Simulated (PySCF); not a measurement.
ZnCl4 (charge -2 and singlet state).
Atom-mapped SMILES: `[Cl:1][Zn-2:2]([Cl:3])([Cl:4])[Cl:5]`

Level: wB97X-D/pcSseg-2 in PySCF, non-relativistic, on one gas-phase PBE0-D3(BJ)/def2-TZVP geometry that isn't relaxed in the solvent. The solvent is an IEF-PCM continuum (Bondi radii, 1.10 Å for H, scaled by 1.2). The model holds no explicit solvent molecules, cavitation or dispersion.

Gas phase at wB97X-D/pcSseg-2: HOMO -1.63 eV, LUMO 9.96 eV.

What does the continuum do to the energy and the frontier levels at wB97X-D/pcSseg-2 in chloroform?

```tsv
solvent	ε	E(solvent) − E(gas) (kcal/mol)	polarisation term (kcal/mol)	distortion of the solute (kcal/mol)	HOMO (eV)	LUMO (eV)
chloroform	4.711	-143.15	-143.56	0.41	-7.91	3.81
```

The polarisation term is half the interaction of the solute with the surface charges that it induces; the rest is the cost of distorting the solute's density. The sum is the electrostatic part of solvation alone.

Which radius a makes Born's formula ΔE = −(q²/2a)(1 − 1/ε) give the value in chloroform?

a = q²(1 − 1/ε)/(2|ΔE|) = 3.65 Å, with q = -2 e and |ΔE| = 0.2281 Eh; the farthest nucleus lies 2.34 Å from the centroid of the nuclei. The formula assumes a point charge at the centre of a sphere.

wB97X-D is run here without its empirical dispersion term; that term would change no orbital, density or response property at a fixed geometry.

Cost: of two timed runs behind this (wB97X-D/pcSseg-2 NMR shielding; inputs of 5 atoms), the shorter needed 28 s of wall time and the longer 29 s, on one thread of Intel Xeon 6975P-C. The hosts were shared, so the times are rough.
